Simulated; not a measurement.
An input meant for B3As3H12, a cluster cut from wurtzite BAs (hydrogen-capped) (charge 0, singlet; atoms displaced at random, 0.03 Å in each coordinate).

```yaml
crystal:
  periodic: [false, false, false]
  atoms:
    - {symbol: As, position_ang: [-0.059915, -1.943815, -0.254403]}
    - {symbol: B, position_ang: [-1.804003, -0.984164, 0.345750]}
    - {symbol: As, position_ang: [-1.630623, 0.963165, -0.287259]}
    - {symbol: B, position_ang: [1.773470, -1.060883, 0.343688]}
    - {symbol: As, position_ang: [1.702363, 0.944546, -0.231762]}
    - {symbol: B, position_ang: [-0.021880, 2.049777, 0.274755]}
    - {symbol: H, position_ang: [0.003756, -3.346688, 0.234300]}
    - {symbol: H, position_ang: [-0.003828, -2.171089, -1.672047]}
    - {symbol: H, position_ang: [-2.725782, -1.509100, -0.167930]}
    - {symbol: H, position_ang: [-1.776228, -1.044413, 1.573126]}
    - {symbol: H, position_ang: [-1.834270, 1.092943, -1.727008]}
    - {symbol: H, position_ang: [-2.881244, 1.709428, 0.284728]}
    - {symbol: H, position_ang: [2.728828, -1.581126, -0.214283]}
    - {symbol: H, position_ang: [1.779882, -1.024528, 1.564004]}
    - {symbol: H, position_ang: [1.848719, 1.073290, -1.704172]}
    - {symbol: H, position_ang: [2.919315, 1.635441, 0.307412]}
    - {symbol: H, position_ang: [0.025777, 1.985389, 1.571510]}
    - {symbol: H, position_ang: [0.052261, 3.136968, -0.169895]}
basis:
  gaussian: {orbitals: def2-mTZVP}
hamiltonian: {xc: {name: HF}}
correlation: {method: mp2, frozen_orbitals: {As: 0}}
scf: {lower_state_search: off}
output: {forces: true}
```

```sh
$ dft run in.yaml --threads 4 --pin off --events-out ev --progress --plain --max-ram 4787MiB
```

Output, abridged:

```
Functional definition: HF
Error: "frozen_orbitals" has no count for B
```

(1) Something in this input is off. What?

Answers

(1) Frozen orbitals are typed for one element alone, and the program wants a count for each (the count typed has to fit that element's core, too). The program refused the input.

Timing: the calculation behind this (18 atoms in its input) lasted 0.05 s of wall time on 4 threads of Arm Neoverse V2. The host was shared with other jobs. The program was a development build.
